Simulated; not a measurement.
Input (wB97X/def2-TZVPD):

Input:
```yaml
crystal:
  periodic: [false, false, false]
  atoms:
    - {symbol: Zn, position_ang: [-0.00008980, 0.00825935, 0.00149559]}
    - {symbol: O, position_ang: [1.15322027, 0.17235594, -1.33933898]}
    - {symbol: H, position_ang: [1.89052631, 0.76562089, -1.16732344]}
    - {symbol: O, position_ang: [-1.15147916, -0.33250027, 1.31034033]}
    - {symbol: H, position_ang: [-1.90176129, 0.26775330, 1.35444500]}
basis:
  gaussian:
    orbitals: def2-TZVPD
hamiltonian:
  xc: {name: wB97X}
```

Output:

```
WARN dft: RAYON_NUM_THREADS=1 ignored (pool sized by the plan → 1); use --threads N
Functional definition: wB97X
integrals: 0.09 GiB planned
992 factors; their error is unknown
integrals: 0.12 GiB planned
257 factors; integrals over basis functions are off by at most 2.7e-5 eV
mean field: 0.73 GiB planned
mean field evaluation 1: about -52539.9888 eV, gradient 7.9e1 eV
mean field evaluation 2: about -52531.3419 eV, gradient 1.2e2 eV
mean field evaluation 4: about -52549.3775 eV, gradient 5.3e0 eV
mean field evaluation 8: about -52549.4564 eV, gradient 7.7e-2 eV
mean field evaluation 16: about -52549.4564 eV, gradient 2.2e-5 eV
mean field -52549.45640724 eV, -1931.1569036650 hartree, gradient 2.2e-5 eV, S^2 0.000000; 0 other end points of the search recorded, 0 dependent functions left out
reference -52549.45635977 eV, -1931.1569019207 hartree; 24, 24 occupied and 125, 125 virtual orbitals, 992 factors
Total energy: -52549.45635977 eV, -1931.1569019207 hartree
```
